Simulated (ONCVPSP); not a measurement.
**Ra (Z = 88), ONCV: configuration errors across variants**

ONCVPSP 4.0.1 input, shortened (lines: element, Z, core and valence counts, functional; n l f; lmax; l rc ep ncon nbas qcut; lloc lpopt rc5 dvloc0; l nproj debl; icmod fcfact rcfact), Wu-Cohen, non-relativistic:

```
  Ra 88.00   13    3  -118130      upf
    1    0    2.00
    2    0    2.00
    2    1    6.00
    3    0    2.00
    3    1    6.00
    3    2   10.00
    4    0    2.00
    4    1    6.00
    4    2   10.00
    4    3   14.00
    5    0    2.00
    5    1    6.00
    5    2   10.00
    6    0    2.00
    6    1    6.00
    7    0    2.00
    2
    0    3.20    0.00    3    6    4.00
    1    2.80    0.00    4    9    4.10
    2    3.15    0.26    3    7    2.90
    4    5    2.10    0.00
    0    2    2.90
    1    2    1.00
    2    2    1.40
    0    0.00    0.00
```

In the d channel the program set the typed energies aside and used 0.050, 1.450 Ha.

All-electron excitation energies from the reference (eV): (1) 6s2 6p6 7s1 4.944; (2) 6s2 6p6 7s0 13.951; (3) 6s2 6p6 7s1.5 1.982; (4) 6s2 6p6 6d0.5 7s1.5 0.236.

1 further variants failed, have other tests or too few solved ones, and are left out.

A true bound ghost makes a file unfit for plane-wave use even where its test errors are small: the radial tests pick states by their node count and pass the ghost by.

Errors AE − PS in meV (a dash: test not solved or not reliable):

```csv
change,(1),(2),(3),(4),bound ghosts,GHOST(+) flags above zero
base,-0.1,-1.0,0.0,-0.8,none,s
p: debl 3.1,-0.1,-0.9,0.0,-0.8,none,"s, p"
s: rc 3.92,-0.1,-1.8,0.0,-1.1,none,s
p: nproj 1,-0.1,-0.2,0.0,-0.7,none,s
```

(1) Give the same row for: d: qcut 2.2.

## Answers

(1) -0.1, -1.0, 0.0, 0.0; bound ghosts: d; GHOST(+) flags above zero: s, d.

Cost: 5 timed runs behind this took 3.8 to 4.3 s of wall time each (median 4.2 s), on one thread (processor not recorded).
